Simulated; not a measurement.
```yaml
crystal:
  periodic: [false, false, false]
  atoms:
    - {symbol: N, position_ang: [-0.892136, 1.435077, 0.289552]}
    - {symbol: C, position_ang: [0.100964, 0.701805, 0.608795]}
    - {symbol: Al, position_ang: [0.497753, -0.993348, -0.317112]}
    - {symbol: F, position_ang: [-0.597531, -1.308503, -1.512750]}
    - {symbol: H, position_ang: [-1.424687, 1.027203, -0.483470]}
    - {symbol: H, position_ang: [0.711118, 1.090558, 1.435428]}
    - {symbol: H, position_ang: [1.665718, -2.020891, -0.066244]}
basis:
  gaussian: {orbitals: def2-TZVP}
hamiltonian: {xc: {name: B3LYP-D3}}
output: {forces: true}
```

```sh
$ dft run in.yaml --threads 2 --pin off --events-out ev --progress --plain --max-ram 4352MiB
```

Output, abridged:

```
Error: YAML parse error: error: line 13 column 19: hamiltonian.xc: no functional is named "B3LYP-D3"; the names, which are not case-sensitive, are SVWN5, SPW92, PBE, PBE0, PBEsol, revPBE, revPBE0, RPBE, rPW86-PBE, HSE06, wPBEh, LC-wPBE, HISS, HF, BLYP, B3LYP, B3LYP5, BHLYP, CAM-B3LYP, r2SCAN, r2SCANh, r2SCAN0, r2SCAN50, B97, wB97, wB97X, wB97X-V, B97M-V, wB97M-V, B2PLYP, B2GP-PLYP, PBE0-DH, PBE-QIDH
11 | basis:
12 |   gaussian: {orbitals: def2-TZVP}
13 | hamiltonian: {xc: {name: B3LYP-D3}}
14 | output: {forces: true}
```

In this input the method's name isn't one that the program takes here. The program refused the input.
